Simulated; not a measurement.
Reactions of H8N2Si2, SMILES `N[SiH2][SiH2]N`.

Gas-phase electronic energies from the program, PBE0-D4/def2-TZVP geometries. CCSD(T)/CBS adds triple-zeta CCSD(T) − MP2 to the extrapolated MP2 energy (def2 sets, frozen cores). This one scheme is used for every species. DFT in def2-TZVPP. B3LYP here is the variant with VWN-RPA as its local correlation; programs differ in this. Elements past krypton have def2 core potentials. For Ge, Mo, Sb, Se outer-core shells are correlated without core-valence functions, which leaves a few kJ/mol of doubt a bond. Scalar relativity is left out up to krypton. Each species was taken in one conformer, which may not be the lowest.

```tsv
reaction	PBE-D4 (eV)	MP2/CBS(def2) (eV)	HF/CBS(def2) (eV)	B3LYP-D4 (eV)	CCSD(T)/CBS(def2) (eV)
`N[SiH2][SiH2]N` + CH₃OH → `CO[SiH2]N` + `N[SiH3]`	-1.00	-1.33	-1.51	-1.23	-1.25
`N[SiH2][SiH2]N` + `P[O][SbH2]` → `N[SiH2]OP` + `N[SiH2][SbH2]`	-1.47	-1.72	-1.75	-1.58	-1.63
`N[SiH2][SiH2]N` + `N[Si](O)(O)O` → `N[SiH2]O[Si](N)(O)O` + `N[SiH3]`	-1.21	-1.51	-1.66	-1.45	-1.45
`N[SiH2][SiH2]N` + `[NH2][GeH2][NH2]` → `N[SiH2][NH][GeH2][NH2]` + `N[SiH3]`	-0.67	-0.98	-1.08	-0.86	-0.91
`N[SiH2][SiH2]N` + `N[SiH]([SiH3])Cl` → `N[SiH2][SiH3]` + `N[Si](N)([SiH3])Cl`	-0.31	-0.31	-0.29	-0.31	-0.31
`N[SiH2][SiH2]N` + `C=C(F)[SiH3]` → `N[SiH2][SiH2]F` + `C=C(N)[SiH3]`	-1.10	-1.24	-1.19	-1.13	-1.15
`N[SiH2][SiH2]N` + `[CH3][Mo](=[NH])(=[NH])[Cl]` → `N[SiH2][SiH2]Cl` + `[CH3][Mo](=[NH])(=[NH])[NH2]`	0.13	0.33	0.19	0.16	0.19
`N[SiH2][SiH2]N` + `[SH][GeH3]` → `N[SiH2][S][GeH3]` + `N[SiH3]`	-0.73	-1.00	-0.94	-0.82	-0.88
`N[SiH2][SiH2]N` + `CS[SiH2]N` → `CS[SiH2][SiH2]N` + `N[SiH2]N`	-0.16	-0.19	-0.15	-0.17	-0.18
`N[SiH2][SiH2]N` + `N[SiH](F)[SeH]` → `N[SiH2][SiH2][SeH]` + `N[SiH](N)F`	-0.40	-0.43	-0.44	-0.41	-0.43
```

Largest T1 diagnostic: 0.022, for `[CH3][Mo](=[NH])(=[NH])[NH2]`.

Wall-clock times of runs on species here (6 to 15 atoms): PBE-D4/def2-TZVPP single point (28 runs), 0.65 to 10 s each on 2 to 4 threads, plus one NVIDIA H100 GPU for 3 of the runs; PBE0-D4/def2-TZVP vibrational analysis (22 runs), 15 s to 6.4 min each on 2 to 4 threads. They ran on various AMD EPYC, Arm Neoverse and Intel Xeon processors (where recorded). Some hosts and some GPUs were shared with other jobs. The program was a development build.
